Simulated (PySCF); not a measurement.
Structure with atom numbers: `[CH3:1][P:2]1[CH2:3][CH2:4][SiH:5]([SiH3:6])[CH2:7][CH2:8]1` (H(Xn): hydrogen on atom n). Ha(C3), Ha(C4), Ha(C7), Ha(C8) are cis to Si6 on the ring; Hb(C3), Hb(C4), Hb(C7), Hb(C8) are trans to Si6 on the ring.

Theoretical values (PySCF): PBE0/pcSseg-1 with gauge-including orbitals, GFN2-xTB geometry. One computed conformer, gas phase, rapidly exchanging positions averaged, non-relativistic.

Chemical shifts δ = σref − σ; TMS for $^{13}$C (σref 186.93), $^{1}$H (σref 31.72), $^{29}$Si (σref 349.16); H3PO4 for $^{31}$P (σref 318.38), all at this level.

```json
{"atoms": "P2", "nucleus": "$^{31}$P", "count": "1", "Hirshfeld charge": "0.15", "δ (ppm)": "-59.8"}
{"atoms": "H(Si5)", "nucleus": "$^{1}$H", "count": "1", "Hirshfeld charge": "-0.08", "δ (ppm)": "4.25"}
{"atoms": "C1", "nucleus": "$^{13}$C", "count": "1", "Hirshfeld charge": "-0.17", "δ (ppm)": "?"}
{"atoms": "C3/C8", "nucleus": "$^{13}$C", "count": "2", "Hirshfeld charge": "-0.12", "δ (ppm)": "32.7"}
{"atoms": "Hb(C4)/Hb(C7)", "nucleus": "$^{1}$H", "count": "2", "Hirshfeld charge": "0.04", "δ (ppm)": "?"}
{"atoms": "H(C1)", "nucleus": "$^{1}$H", "count": "3", "Hirshfeld charge": "0.04", "δ (ppm)": "1.01"}
{"atoms": "Ha(C4)/Ha(C7)", "nucleus": "$^{1}$H", "count": "2", "Hirshfeld charge": "0.04", "δ (ppm)": "?"}
{"atoms": "Si5", "nucleus": "$^{29}$Si", "count": "1", "Hirshfeld charge": "0.28", "δ (ppm)": "-48.6"}
{"atoms": "C4/C7", "nucleus": "$^{13}$C", "count": "2", "Hirshfeld charge": "-0.16", "δ (ppm)": "10.4"}
{"atoms": "Ha(C3)/Ha(C8)", "nucleus": "$^{1}$H", "count": "2", "Hirshfeld charge": "0.03", "δ (ppm)": "1.25"}
{"atoms": "Si6", "nucleus": "$^{29}$Si", "count": "1", "Hirshfeld charge": "0.20", "δ (ppm)": "-124.8"}
{"atoms": "H(Si6)", "nucleus": "$^{1}$H", "count": "3", "Hirshfeld charge": "-0.08", "δ (ppm)": "3.42"}
{"atoms": "Hb(C3)/Hb(C8)", "nucleus": "$^{1}$H", "count": "2", "Hirshfeld charge": "0.04", "δ (ppm)": "?"}
```

Fill in the missing shifts.

Results:


- C1: 17.7 ppm, methyl carbon bonded to P
- Hb(C3)/Hb(C8): 2.01 ppm, hydrogen on an sp3 CH2 bonded to P
- Hb(C4)/Hb(C7): 1.34 ppm, hydrogen on an sp3 CH2 bonded to Si
- Ha(C4)/Ha(C7): 1.21 ppm, hydrogen on an sp3 CH2 bonded to Si

Shifts are as computed. Against solution values, carbons near 30 ppm lie about +3 ppm off and those near 130 ppm about +5 ppm. Of 1211 compounds with measured shifts, 218 miss one by over three times the rms of a fit or turn the order of signals round; such compounds aren't used in these exercises. Experimental scales use liquid or dissolved standards, which lie at an offset from isolated H3PO4.

Time and hardware: the PBE0/pcSseg-1 NMR shielding run behind this (23 atoms in its input) took 2.4 min on one thread (processor not recorded).
